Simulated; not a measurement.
Results of a calculation; reference values are marked as such.
Ionisation ladder of platinum, from Pt XLV to Pt LXVI. Each ion is in the ground configuration listed by NIST, and IE = E(next ion) - E(this ion). Code: a radial shooting solver on a logarithmic mesh with Libxc functionals. Model: scalar-relativistic Kohn-Sham, LDA (Slater exchange, VWN5 correlation), spin-polarised, spherical densities, finite nucleus; open shells are filled with parallel spins first (spin-orbit coupling, left out, can overturn this in heavy ions); Fermi nuclear charge, rms radius 5.427 fm.

species	configuration	E (hartree)	IE, Delta-SCF (eV)	-e(HOMO) (eV)	HOMO	<r> HOMO (bohr)	IE, NIST (eV)	kind	error (eV)
Pt XLV	[Ar] 3d10 4s2 4p4	-17096.3536	2324.9	2297.8	4p down	0.381	2291	theory	+33.9
Pt XLVI	[Ar] 3d10 4s2 4p3	-17010.9145	2397.1	2368.8	4p up	0.379	2350	theory	+47.1
Pt XLVII	[Ar] 3d10 4s2 4p2	-16922.8210	2456.4	2428.1	4p up	0.377	2536	theory	-79.6
Pt XLVIII	[Ar] 3d10 4s2 4p1	-16832.5505	2515.0	2487.2	4p up	0.375	2603	theory	-88.0
Pt XLIX	[Ar] 3d10 4s2	-16740.1268	2775.9	2748.6	4s	0.364	2762	theory	+13.9
Pt L	[Ar] 3d10 4s1	-16638.1127	2841.8	2814.5	4s up	0.362	2828	semi-emp.	+14.0
Pt LI	[Ar] 3d10	-16533.6788	4744.2	4679.1	3d	0.165	4715	exp.	+29.2
Pt LII	[Ar] 3d9	-16359.3315	4880.2	4814.6	3d down	0.164	4839	theory	+41.2
Pt LIII	[Ar] 3d8	-16179.9864	5017.2	4951.2	3d down	0.163	4980	theory	+37.2
Pt LIV	[Ar] 3d7	-15995.6060	5155.1	5088.7	3d down	0.161	5128	theory	+27.1
Pt LV	[Ar] 3d6	-15806.1583	5293.7	5227.0	3d down	0.160	5270	theory	+23.7
Pt LVI	[Ar] 3d5	-15611.6186	5471.5	5402.4	3d up	0.159	5410	theory	+61.5
Pt LVII	[Ar] 3d4	-15410.5451	5615.5	5546.0	3d up	0.158	5654	theory	-38.5
Pt LVIII	[Ar] 3d3	-15204.1779	5760.6	5690.5	3d up	0.157	5800	theory	-39.4
Pt LIX	[Ar] 3d2	-14992.4809	5906.4	5836.0	3d up	0.156	5959	theory	-52.6
Pt LX	[Ar] 3d1	-14775.4236	6052.9	5982.2	3d up	0.155	6106	theory	-53.1
Pt LXI	[Ar]	-14552.9832	6651.4	6590.5	3p	0.173	6517	theory	+134.4
Pt LXII	[Ne] 3s2 3p5	-14308.5491	6780.6	6719.9	3p down	0.173	6646	theory	+134.6
Pt LXIII	[Ne] 3s2 3p4	-14059.3679	6908.0	6848.3	3p down	0.172	6787	theory	+121.0
Pt LXIV	[Ne] 3s2 3p3	-13805.5051	7072.8	7009.9	3p up	0.171	6918	theory	+154.8
Pt LXV	[Ne] 3s2 3p2	-13545.5855	7204.7	7142.2	3p up	0.170	7512	theory	-307.3
Pt LXVI	[Ne] 3s2 3p1	-13280.8158	7334.8	7273.3	3p up	0.169	7660	theory	-325.2

Reference values: NIST Atomic Spectra Database (exp. = measured, semi-emp. = semi-empirical, theory = theoretical value adopted there). Errors are taken from the NIST values before rounding. The ionisation energy per charge of the ion left behind rises most, in proportion, at Pt LI ([Ar] 3d10), from 56.836 to 93.024 eV. Open shells are spherical and high-spin; term and fine-structure splittings are not resolved. Spin-orbit splitting is averaged out at the scalar-relativistic level.

Time and hardware: 23 timed runs behind this needed 0.14 to 0.23 s of wall time each (median 0.17 s), on one thread (processor not recorded).
